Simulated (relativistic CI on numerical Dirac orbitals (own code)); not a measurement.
**What each ingredient does to the levels of Cm48+**

Base calculation: Dirac-Coulomb-Breit CI, separate exchange-only KLI orbitals for each configuration, a model potential for QED, unscaled Slater integrals.

CI space (outside the closed core [Ar] 3d10): 4s²4p⁶4d¹⁰4f², 4s²4p⁶4d⁹4f³, 4s²4p⁵4d¹⁰4f³, 4s²4p⁶4d¹⁰4f5s, 4s²4p⁶4d¹⁰4f5p, 4s4p⁶4d¹⁰4f³, 4s²4p⁶4d¹⁰5s², 4s²4p⁶4d⁹4f²5s, 4s²4p⁶4d¹⁰4f5d, 4s²4p⁶4d¹⁰5s5p, 4s²4p⁶4d¹⁰5p², 4s²4p⁶4d⁹4f5s², 4s²4p⁶4d¹⁰5s5d, 4s²4p⁶4d¹⁰4f5f, 4s²4p⁶4d⁹4f²5p, 4p⁶4d¹⁰4f⁴. Levels of other configurations are missing.

The lowest level and the first level of each name with at least 55 % of one term (blank where a level has no safe partner in the second run):

```csv
Level,Base (cm⁻¹),Shift (cm⁻¹)
4s²4p⁶4d¹⁰4f² ³H4,0,0
4s²4p⁶4d¹⁰4f² ³F2,39732,+63
4s²4p⁶4d¹⁰4f² ³P0,146693,+469
4s²4p⁶4d¹⁰4f² ³H5,148939,-22
4s²4p⁶4d¹⁰4f² ³F3,172415,+4
4s²4p⁶4d¹⁰4f² ¹I6,218183,+44
4s²4p⁶4d¹⁰4f² ³P1,255655,+139
4s²4p⁶4d¹⁰4f² ³F4,328660,+22
4s²4p⁶4d¹⁰4f² ³H6,328799,+19
4s²4p⁶4d¹⁰4f² ¹S0,504934,+962
4s²4p⁶4d⁹4f³ ⁵G°2,2509056,+495
4s²4p⁶4d⁹4f³ ⁵D°0,2603264,+21
```

At this charge energies of transitions that change n are usually good to better than 1 %, and those within a shell (Δn = 0) to a few per cent.

One thing was changed in a second run, which moved the levels as shown. Which?
A. Breit term removed
B. only the first 3 configurations
C. non-relativistic limit
D. QED terms removed

B. Only the first 3 configurations. With fewer configurations the levels that remain lose their mixing partners.

LS names give the leading component of a level, which can be under half, so a name can repeat, a term be missing and a line seem to break the LS rules.

Of two timed runs behind this, the shorter needed 0.42 s of wall time and the longer 1.6 s, on one thread (processor not recorded).
